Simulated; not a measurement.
An input meant for Nd(fmdH)3 (C3H9N6Nd) (charge 0, quartet; atoms displaced at random, 0.08 Å in each coordinate; with a point charge).

```yaml
crystal:
  periodic: [false, false, false]
  atoms:
    - {symbol: Nd, position_ang: [-0.198984, -0.155699, 0.064039]}
    - {symbol: N, position_ang: [0.849758, -0.313212, 2.399944]}
    - {symbol: C, position_ang: [2.007871, -0.034737, 1.998019]}
    - {symbol: N, position_ang: [2.229423, 0.311135, 0.596807]}
    - {symbol: H, position_ang: [0.606588, -0.482079, 3.374051]}
    - {symbol: h, position_ang: [2.749353, 0.198329, 2.879317]}
    - {symbol: H, position_ang: [3.240708, 0.505641, 0.454869]}
    - {symbol: N, position_ang: [-2.312393, 0.845016, 0.316537]}
    - {symbol: C, position_ang: [-1.876724, 2.133244, 0.024545]}
    - {symbol: N, position_ang: [-0.695711, 2.350920, -0.134844]}
    - {symbol: H, position_ang: [-3.412165, 0.762224, 0.455706]}
    - {symbol: H, position_ang: [-2.894549, 2.819256, -0.184444]}
    - {symbol: H, position_ang: [-0.585718, 3.250701, -0.601026]}
    - {symbol: N, position_ang: [-0.467622, -2.411837, -0.710662]}
    - {symbol: C, position_ang: [-0.074967, -2.168548, -2.198388]}
    - {symbol: N, position_ang: [0.273425, -0.735294, -2.340422]}
    - {symbol: H, position_ang: [-0.551591, -3.301552, -0.633204]}
    - {symbol: H, position_ang: [0.050105, -2.870598, -2.812006]}
    - {symbol: H, position_ang: [0.499589, -0.543556, -3.096178]}
basis:
  gaussian: {orbitals: def2-SVP, point_charges: [{charge: 1.00, position_ang: [8.146, -0.828, 0.022]}]}
magnetization: {spin_polarized: true, initial_magnetization: 3}
hamiltonian: {xc: {name: HSE06}}
scf: {omitted_lower_state_checks: [starts]}
output: {forces: true}
```

```sh
$ dft run in.yaml --threads 4 --pin off --events-out ev --progress --plain --max-ram 6963MiB
```

It prints (some lines left out):

```
Error: YAML parse error: error: line 9 column 16: `h` is not an element symbol (H … Og, case-exact)
 7 |     - {symbol: N, position_ang: [2.229423, 0.311135, 0.596807]}
 8 |     - {symbol: H, position_ang: [0.606588, -0.482079, 3.374051]}
 9 |     - {symbol: h, position_ang: [2.749353, 0.198329, 2.879317]}
10 |     - {symbol: H, position_ang: [3.240708, 0.505641, 0.454869]}
11 |     - {symbol: N, position_ang: [-2.312393, 0.845016, 0.316537]}
```

In this input an element symbol is wrong. The program refused the input.

Cost: the run behind this (19 atoms in its input) lasted 0.05 s of wall time on 4 threads of AMD EPYC 9R45. The host was shared with other jobs. The program was a development build.
